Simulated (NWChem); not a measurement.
AlNH5O2F; SMILES of its parts N.[OH][Al]([OH])[F]

```xyz
10

Al     0.0998     0.0180    -0.2473
F      1.7413     0.2608     0.1171
O     -0.7363     1.3971    -0.8966
H     -0.2275     2.1172    -1.2983
O     -0.4001    -1.5867    -0.6916
H     -0.2497    -1.9254    -1.5862
N     -0.7260    -0.1068     1.5914
H     -1.4405     0.6236     1.7126
H     -0.0346    -0.0209     2.3481
H     -1.1760    -1.0314     1.6548
```
Atoms are numbered in this order, from 1.

Level: PBE-D3(BJ)/def2-SVP (NWChem), optimised geometry, unscaled harmonic frequencies. 

### Question
List the harmonic frequencies with IR intensities, and the thermochemistry.

### Answer
```
frequency (cm⁻¹)  IR intensity (km/mol)
----------------  ---------------------
68                                 22.4
130                                 8.8
160                                 0.4
181                                54.4
211                               113.8
233                                40.8
261                                73.7
280                                31.6
478                                33.1
594                                63.3
610                                43.9
616                               101.0
618                                66.4
689                               100.1
857                               140.6
879                               156.6
1132                              224.5
1563                               22.1
1568                               23.0
3385                               13.7
3512                               61.4
3523                               55.9
3821                               43.9
3829                               41.9
```

* **zero-point energy**: 41.7 kcal/mol
* **thermal correction to the enthalpy at 298.15 K (with zero-point energy)**: 47.7 kcal/mol
* **heat capacity Cv**: 28.3 cal/(mol K)
* **entropy at 298.15 K and 1 atm (symmetry number 1)**: 88.5 cal/(mol K)
* **dipole moment**: 3.59 D

Rigid rotor and harmonic oscillator; modes under 100 cm⁻¹ make the entropy uncertain.
